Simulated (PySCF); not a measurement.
# Assigning NMR signals

Atoms are numbered as in `[F:1][C:2]([F:3])([F:4])[C@@H:5]1[CH2:6][CH2:7][O:8]1`. Each H is labelled by its parent atom. Ha(C6), Ha(C7) are cis to C2 on the ring; Hb(C6), Hb(C7) are trans to C2 on the ring.

Theoretical values (PySCF 2.14.0 with density-fitted response routines): structure optimised with GFN2-xTB, PBE0/pcSseg-1 with gauge-including orbitals. No solvent model, one computed conformer, equivalent nuclei averaged, non-relativistic Hamiltonian.

Shifts are taken against calculated references (same method and geometry level): ¹³C (186.93 ppm) and ¹H (31.72 ppm) against TMS.

**Question.** Assign these signals to the numbered atoms. ¹³C{¹H} NMR (computed): δ 134.1, 81.2, 72.3, 24.7.

**Answer.** 
| δ (ppm) | atoms | environment | reason |
| --- | --- | --- | --- |
| 134.1 | C2 | CF3 carbon | 3 electronegative neighbours deshield it |
| 81.2 | C5 | sp3 CH bonded to O | the inductive effect lowers its shielding |
| 72.3 | C7 | sp3 CH2 bonded to O | pulled downfield by the heteroatom |
| 24.7 | C6 | sp3 CH2 in a ring | aliphatic region, no heteroatom directly attached |

**Question.** Assign these signals to the numbered atoms. ¹H NMR (500 MHz, computed): δ 4.96 (m, 1H), 4.85 (m, 1H), 4.83 (m, 1H), 2.95 (m, 1H), 2.75 (m, 1H).

**Answer.** 
4.96 → Ha(C7), hydrogen on an sp3 CH2 bonded to O: its carbon carries O, which withdraws density
4.85 → H(C5), hydrogen on an sp3 CH bonded to O: its carbon carries O, which withdraws density
4.83 → Hb(C7), hydrogen on an sp3 CH2 bonded to O: its carbon carries O, which withdraws density
2.95 → Hb(C6), hydrogen on an sp3 CH2 in a ring
2.75 → Ha(C6), hydrogen on an sp3 CH2 in a ring

Ha(C7) and H(C5); H(C5) and Hb(C7) lie closer than the usual error of such a calculation, so a measured spectrum could show them in the other order.

Splittings by ¹⁹F in the carbon and heteronuclear signals aren't shown, as no couplings were computed. Shifts are as computed. Against solution values, carbons near 30 ppm lie about +3 ppm off and those near 130 ppm about +5 ppm. Of 1211 compounds with measured shifts, 218 miss one by over three times the rms of a fit or turn the order of signals round; such compounds aren't used in these exercises. Multiplicities follow the n + 1 count of equivalent neighbours, as no J values were calculated; m marks all less simple cases, F and P coupling included.

Timing: the PBE0/pcSseg-1 NMR shielding run behind this (13 atoms in its input) took 39 s on one thread of Arm Neoverse N1, with a peak memory of 0.69 GiB. The host was shared with other jobs, which can slow a run.
